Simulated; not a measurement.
Spin states of [InCl]+, started from a rough parent molecule geometry. Each multiplicity (2, 4) was relaxed separately, from its own PBE0/def2-TZVP with def2 ECPs geometry; that of the doublet:

```xyz
2

In    -0.7050    -0.6161    -0.6654
Cl     0.7050     0.6161     0.6654
```

Charge 1. Energies are electronic, without zero-point terms. Only these multiplicities were tried. The multiplicity alone is fixed; the spatial state is the one that the search reached.

Q: What spin state does frozen-core CCSD(T)/def2-TZVP with def2 ECPs (unrestricted) prefer here?

A: Doublet < quartet. The doublet lies lowest; the quartet follows 115.2 kcal/mol above it.

| state | ΔE (kcal/mol) | <S²> of the reference | point group | bonding | Hessian |
|---|---|---|---|---|---|
| doublet | 0.0 | 0.77 | C∞v | same bonds | minimum |
| quartet | 115.2 | 3.76 | C∞v | same bonds | minimum |

- doublet: Bond lengths (Å): In1–Cl2 2.299.
- quartet: Distances (Å): In1–Cl2 2.624.

Frozen orbitals beyond the core potentials: 9. Spin–orbit coupling is left out, which matters for heavy atoms.
